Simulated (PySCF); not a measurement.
Species: 2-isopropylpyridine, C8H11N.
SMILES with atom numbers: `[CH3:1][CH:2]([CH3:3])[c:4]1[cH:5][cH:6][cH:7][cH:8][n:9]1` (hydrogens: H10, H11, H12 on C1; H13 on C2; H14, H15, H16 on C3; H17 on C5; H18 on C6; H19 on C7; H20 on C8)

Theory: PBE0-D3(BJ)/def2-SVP geometry optimisation, gas phase (PySCF 2.14.0).

Task: What internal coordinates does the optimisation give?

Result: 
```
                   bond  length (bohr)     order
           C1–C2, C2–C3          2.886    single
                  C2–C4          2.858    single
                  C4–C5          2.645  aromatic
                  C5–C6          2.631  aromatic
                  C6–C7          2.630  aromatic
                  C7–C8          2.636  aromatic
                  C8–N9          2.509  aromatic
                  C4–N9          2.525  aromatic
C1–H10 and 5 like bonds          2.080    single
                 C2–H13          2.085    single
                 C5–H17          2.065    single
                 C6–H18          2.066    single
                 C7–H19          2.063    single
                 C8–H20          2.073    single
```

Bonds in one row agree within 0.02 bohr and their mean is given. Orders are formal, as drawn. A selection of angles:
```
   angle  degrees
C1–C2–C3    111.4
C1–C2–C4    110.3
C2–C4–C5    121.9
C2–C4–N9    116.4
C5–C4–N9    121.7
C4–C5–C6    119.2
C5–C6–C7    118.8
C6–C7–C8    117.9
C7–C8–N9    123.5
C4–N9–C8    118.9
```

Torsions: C1–C2–C4–C5 118° (anticlinal).

Of the pairs four or more bonds apart, N9···H12 is among the closest relative to their van der Waals radii: 2.67 Å, 97 % of the sum of Bondi's values. The 6-membered ring C4–C5–C6–C7–C8–N9 has internal angles of 117.9° to 123.5° (sum 720°, against 720° for a flat polygon); it is planar, 0.00 Å rms from its mean plane, widest ring torsion 0°. The C–C distances run from 1.392 Å (C6–C7, aromatic) to 1.527 Å (C2–C3, drawn single), a spread of 0.135 Å. N9 (pyridine-type nitrogen) is bent (angle 118.9°).

Point group: Cs (tolerance 0.08 Å). No PBE0-D3(BJ)/def2-SVP frequencies stand behind this structure, so it isn't proved a minimum. The numbers are those of one conformer.

Time and hardware: the PBE0-D3(BJ)/def2-SVP geometry optimisation behind this (20 atoms in its input) took 69 s (wall time) on one thread (processor not recorded).
